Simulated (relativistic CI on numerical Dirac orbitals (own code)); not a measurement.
## Electric-dipole lines of Mc⁴³⁺

Computed by Dirac-Coulomb-Breit CI, orbitals from a KLI potential per configuration, a model potential for QED, unscaled Slater integrals (own radial code, finite nucleus).

Configurations in the expansion (outside the closed core [Kr] 4d10 4f14): 5s²5p⁶5d⁴, 5s²5p⁶5d³5f, 5s²5p⁵5d⁵, 5s²5p⁶5d³5g, 5s²5p⁶5d³6s, 5s5p⁶5d⁵, 5s²5p⁶5d²5f6s, 5s²5p⁶5d³6p, 5s5p⁶5d⁴5f, 5s²5p⁶5d²6s6p, 5s²5p⁶5d²6s², 5s²5p⁶5d5f6s², 5s²5p⁶5d5g6s², 5s²5p⁶5d6s²6p, 5p⁶5d⁶, 5p⁵5d⁷. Double excitations out of closed p, d and f shells are left out; levels of such configurations are missing from the list, as are those of other unlisted configurations, and high levels can miss mixing partners.

| λ vac (Å) | Lower | Upper | A (s⁻¹) | log gf | S velocity/length |
| --- | --- | --- | --- | --- | --- |
| 41.657 | 5s²5p⁶5d⁴ ⁵D2 [4] | 5s²5p⁶5d³5f ³D°3 [198] | 2.90e+12 | 0.72 | 0.73 |
| 41.747 | 5s²5p⁶5d⁴ ³P0 [1] | 5s²5p⁶5d³5f ³D°1 [80] | 8.76e+12 | 0.84 | 0.72 |
| 41.811 | 5s²5p⁶5d⁴ ³F4 [3] | 5s²5p⁶5d³5f ³I°5 [193] | 4.57e+12 | 1.12 | 0.73 |
| 41.860 | 5s²5p⁶5d⁴ ⁵D1 [2] | 5s²5p⁶5d³5f ³P°1 [178] | 2.77e+12 | 0.34 | 0.71 |
| 41.876 | 5s²5p⁶5d⁴ ³F4 [3] | 5s²5p⁶5d³5f ³G°5 [191] | 4.13e+12 | 1.08 | 0.73 |
| 41.881 | 5s²5p⁶5d⁴ ⁵D1 [2] | 5s²5p⁶5d³5f ⁵D°0 [177] | 8.28e+12 | 0.34 | 0.74 |
| 41.928 | 5s²5p⁶5d⁴ ³F3 [5] | 5s²5p⁶5d³5f ³G°3 [196] | 2.34e+12 | 0.63 | 0.72 |
| 41.974 | 5s²5p⁶5d⁴ ⁵D2 [4] | 5s²5p⁶5d³5f ³D°2 [192] | 4.49e+12 | 0.77 | 0.72 |
| 42.035 | 5s²5p⁶5d⁴ ⁵D1 [2] | 5s²5p⁶5d³5f ³D°2 [175] | 2.37e+12 | 0.50 | 0.72 |
| 42.081 | 5s²5p⁶5d⁴ ⁵D2 [4] | 5s²5p⁵5d⁵ ³D°3 [189] | 1.05e+12 | 0.29 | 0.72 |
| 42.124 | 5s²5p⁶5d⁴ ³F3 [5] | 5s²5p⁶5d³5f ³D°2 [192] | 1.65e+12 | 0.34 | 0.74 |
| 42.203 | 5s²5p⁶5d⁴ ³F3 [5] | 5s²5p⁶5d³5f ³G°4 [190] | 2.73e+12 | 0.82 | 0.72 |
| 42.210 | 5s²5p⁶5d⁴ ⁵D1 [2] | 5s²5p⁶5d³5f ⁵P°1 [168] | 4.37e+12 | 0.54 | 0.70 |
| 42.218 | 5s²5p⁶5d⁴ ⁵D2 [4] | 5s²5p⁶5d³5f ³D°1 [187] | 5.85e+12 | 0.67 | 0.72 |
| 42.261 | 5s²5p⁶5d⁴ ³F4 [3] | 5s²5p⁶5d³5f ¹G°4 [185] | 5.01e+12 | 1.08 | 0.71 |
| 42.803 | 5s²5p⁶5d⁴ ³F4 [3] | 5s²5p⁵5d⁵ ³F°4 [172] | 1.63e+12 | 0.60 | 0.70 |
| 42.897 | 5s²5p⁶5d⁴ ³F4 [3] | 5s²5p⁶5d³5f ⁵D°3 [169] | 1.05e+12 | 0.31 | 0.73 |
| 43.046 | 5s²5p⁶5d⁴ ³F3 [5] | 5s²5p⁶5d³5f ³D°2 [175] | 1.33e+12 | 0.27 | 0.71 |
| 43.066 | 5s²5p⁶5d⁴ ⁵D2 [4] | 5s²5p⁶5d³5f ⁵D°3 [169] | 2.12e+12 | 0.62 | 0.72 |
| 44.831 | 5s²5p⁶5d⁴ ⁵D1 [2] | 5s²5p⁶5d³5f ³P°2 [119] | 1.21e+12 | 0.26 | 0.71 |
| 45.091 | 5s²5p⁶5d⁴ ³F4 [3] | 5s²5p⁶5d³5f ³D°3 [128] | 7.65e+11 | 0.21 | 0.68 |
| 49.682 | 5s²5p⁶5d⁴ ¹I6 [11] | 5s²5p⁶5d³5f ³I°5 [193] | 8.66e+11 | 0.55 | 0.65 |
| 49.773 | 5s²5p⁶5d⁴ ¹I6 [11] | 5s²5p⁶5d³5f ³G°5 [191] | 9.02e+11 | 0.57 | 0.70 |
| 50.573 | 5s²5p⁶5d⁴ ¹I6 [11] | 5s²5p⁶5d³5f ³H°6 [180] | 8.63e+11 | 0.63 | 0.68 |
| 51.067 | 5s²5p⁶5d⁴ ³F4 [17] | 5s²5p⁶5d³5f ³G°4 [197] | 1.09e+12 | 0.58 | 0.67 |
| 51.162 | 5s²5p⁶5d⁴ ¹I6 [11] | 5s²5p⁶5d³5f ³K°7 [171] | 8.19e+11 | 0.68 | 0.69 |
| 51.371 | 5s²5p⁶5d⁴ ³F3 [5] | 5s²5p⁶5d³5f ³G°4 [78] | 5.14e+11 | 0.26 | 0.66 |
| 51.577 | 5s²5p⁶5d⁴ ³F4 [3] | 5s²5p⁵5d⁵ ¹F°3 [74] | 7.35e+11 | 0.31 | 0.66 |
| 51.912 | 5s²5p⁶5d⁴ ³F4 [3] | 5s²5p⁶5d³5f ³H°5 [72] | 6.18e+11 | 0.44 | 0.67 |
| 52.237 | 5s²5p⁶5d⁴ ³F4 [3] | 5s²5p⁵5d⁵ ³H°4 [68] | 4.90e+11 | 0.26 | 0.65 |

Terms are leading LS components. Brackets give the number of a level in order of energy, since labels repeat. The list gives strong lines, with weight on those to low levels, among the lowest 200 of 2053 levels, so that lines to higher ones, which can be the strongest, are missing. Levels whose partners in the same complex of configurations lie outside the list can be far off, and so can their lines. Rates are taken at the computed energies, electric ones in the length gauge. A velocity-to-length ratio far from 1 marks an uncertain rate.

At this charge energies of transitions that change n are usually good to better than 1 %, and those within a shell (Δn = 0) to a few per cent.

LS names give the leading component of a level, which can be under half, so a name can repeat, a term be missing and a line seem to break the LS rules.

Timing: the calculation behind this took 1.5 s (wall time) on one thread of Intel Xeon 6975P-C (Granite Rapids). The host was shared, so the time is rough.
